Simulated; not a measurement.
Species: Ru@Si12, charge 0, multiplicity 1, gas phase. Level: PBE-D3(BJ)/def2-TZVP // r2SCAN-D4/def2-SVP. The multiplicity was assumed; other spin states weren't computed. def2 core potentials replace the inner electrons of Ru. The geometry has D6h symmetry (within 0.05 Å) and had no frequency check at the DFT level, so a distortion to lower symmetry isn't ruled out. 1 Ha = 27.2114 eV.

| state (all at the geometry of the parent) | total energy (Ha) |
|---|---|
| parent, N electrons | -3567.52070 |
| N − 1 electrons | -3567.26945 |
| N + 1 electrons | -3567.59874 |

Question: Work out the vertical ionisation energy, the vertical electron affinity, and from them the chemical potential μ = −(IE + EA)/2, the hardness η = IE − EA and the electrophilicity μ²/(2η).

Answer: IE = E(N − 1) − E(N) = 0.25125 Ha = 6.84 eV. EA = E(N) − E(N + 1) = 0.07804 Ha = 2.12 eV. Both are measured against an electron at rest far away. Fundamental gap IE − EA = 4.72 eV. The basis has no diffuse functions, which puts the anion too high, so the affinity is too small and the gap too large. μ = −(6.84 + 2.12)/2 = -4.48 eV. η = 4.72 eV. μ²/(2η) = 2.13 eV.
